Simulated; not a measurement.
Species: the rutherfordium ion Rf+. Configuration: [Rn] 5f14 6d1 7s2 (the NIST ground configuration). All-electron calculation, Dirac Kohn-Sham, PBE, spin-unpolarised, spherical densities, finite nucleus; open shells fill j = l - 1/2 first; Fermi nuclear charge, rms radius 5.95 fm (estimated from 0.836 A^(1/3) + 0.57 fm). Program: a radial shooting solver on a logarithmic mesh with Libxc functionals.

Normalised radial functions P(r) = r R(r) (large component), r in bohr:

```
   r/bohr * 6p1/2, o 6p3/2, + 6d3/2 (the largest magnitude, 1.06, reaches the edge; | marks zero, & curves that meet)
 0.001997                             &*
 0.002343                             &*
 0.002728                             &*
 0.003201                             & *
 0.003727                             & *
 0.004373                             +o*
 0.005132                             +o *
 0.005974                             +o *
 0.007011                             +o *
 0.008228                             + o *
 0.009578                             + o *
  0.01124                             +  o *
  0.01319                             +  o *
  0.01536                             +   o*
  0.01802                             |+  o*
  0.02115                             |+  o*
  0.02462                             |+   &
  0.02889                             |+  *o
   0.0339                             | +*o
  0.03947                             |*+o
  0.04632                           * | o+
  0.05435                         *   o  +
  0.06327                       *   o |   +
  0.07425                      * o    |   +
  0.08644                      *o     |  +
   0.1014                       o*    | +
    0.119                        o  * |+
   0.1386                           o+|  *
   0.1626                          +  | o     *
   0.1908                        +    |     o   *
   0.2222                        +    |        &
   0.2607                         +   |    *  o
    0.306                          *+ |   o
   0.3562                   *      o  | +
    0.418               *    o        |    +
   0.4905                &            |      +
   0.5711                  o   *      |       +
   0.6701                        o    |   * +
   0.7864                             |+  o          *
   0.9155                         +   |            o         *
    1.074                    +        |                    o     *
    1.261               +             |                       o *
    1.468            +                |                     * o
    1.722           +                 |               *    o
    2.005           +                 |          *    o
    2.353             +               |     *    o
    2.761               +             |  *   o
    3.215                  +          |*  o
    3.772                     +       * o
    4.427                       +     *o
    5.154                         +   &
    6.048                           + &
    7.097                            +&
    8.262                             &
    9.696                             &
```

6p1/2: eigenvalue -57.551 eV, 4 radial nodes at r = 0.0418, 0.126, 0.289, 0.635 bohr, <r> = 1.26 bohr, 90 % of the charge inside 1.81 bohr. 6p3/2: eigenvalue -37.053 eV, 4 radial nodes at r = 0.0534, 0.149, 0.335, 0.736 bohr, <r> = 1.53 bohr, 90 % of the charge inside 2.22 bohr. 6d3/2: eigenvalue -9.932 eV, 3 radial nodes at r = 0.128, 0.333, 0.818 bohr, <r> = 2.36 bohr, 90 % of the charge inside 3.68 bohr.

Time and hardware: the run behind this needed 0.25 s on one thread (processor not recorded).
